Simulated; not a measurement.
Cs4+, configuration [Kr] 4d10 5s2 5p2.75 5d0.25 (fractional occupations, a model configuration).

Method: non-relativistic Kohn-Sham, HCTH/407, spin-unpolarised, spherical densities, point nucleus; relativity is left out, which matters for an element this heavy; computed with a radial shooting solver on a logarithmic mesh with Libxc functionals.

Energy parts (hartree):
| part | energy |
|---|---|
| total | -7556.9605 |
| kinetic | 7554.1908 |
| electron-nucleus | -17830.8725 |
| Hartree | 2909.7068 |
| exchange-correlation | -189.9855 |

Orbitals (lengths in bohr, moments of r in powers of bohr; <r^-3> diverges for s and p1/2; r(max) is where P^2 peaks):
| orbital | occ. | eigenvalue (hartree) | r(max) | <r^2> | <1/r> | <r^-3> |
|---|---|---|---|---|---|---|
| 1s | 2 | -1259.400 | 0.01831 | 0.001021 | 54.44 | - |
| 2s | 2 | -194.0042 | 0.1009 | 0.01653 | 12.53 | - |
| 2p | 6 | -183.0037 | 0.07881 | 0.01238 | 12.55 | 5511 |
| 3s | 2 | -41.63540 | 0.2860 | 0.1118 | 4.607 | - |
| 3p | 6 | -36.94366 | 0.2726 | 0.1063 | 4.538 | 1054 |
| 3d | 10 | -28.20277 | 0.2208 | 0.08818 | 4.414 | 173.4 |
| 4s | 2 | -9.13225 | 0.6694 | 0.5889 | 1.915 | - |
| 4p | 6 | -7.43534 | 0.6837 | 0.6376 | 1.820 | 216.1 |
| 4d | 10 | -4.49170 | 0.7156 | 0.7855 | 1.604 | 28.57 |
| 5s | 2 | -2.35090 | 1.558 | 3.193 | 0.7737 | - |
| 5p | 2.75 | -1.88285 | 1.697 | 3.890 | 0.6969 | 34.70 |
| 4f | 0 | -1.25530 | 0.8358 | 2.025 | 1.039 | 2.762 |
| 5d | 0.25 | -1.18023 | 2.100 | 6.366 | 0.5405 | 3.491 |
| 6s | 0 | -0.97186 | 3.351 | 13.00 | 0.3786 | - |

The highest occupied level is 5d at -32.116 eV. The configuration is held as typed, so some empty levels lie below it. The density falls to 0.001 e/bohr^3 at r = 3.52 bohr. Summed over all electrons, <r^2> = 33.38 bohr^2, which gives a Langevin (diamagnetic) susceptibility term of -26.4 x 10^-6 cm^3/mol. Virial ratio -V/T = 2.00037.

The run behind this took 0.16 s (wall time) on one thread (processor not recorded).
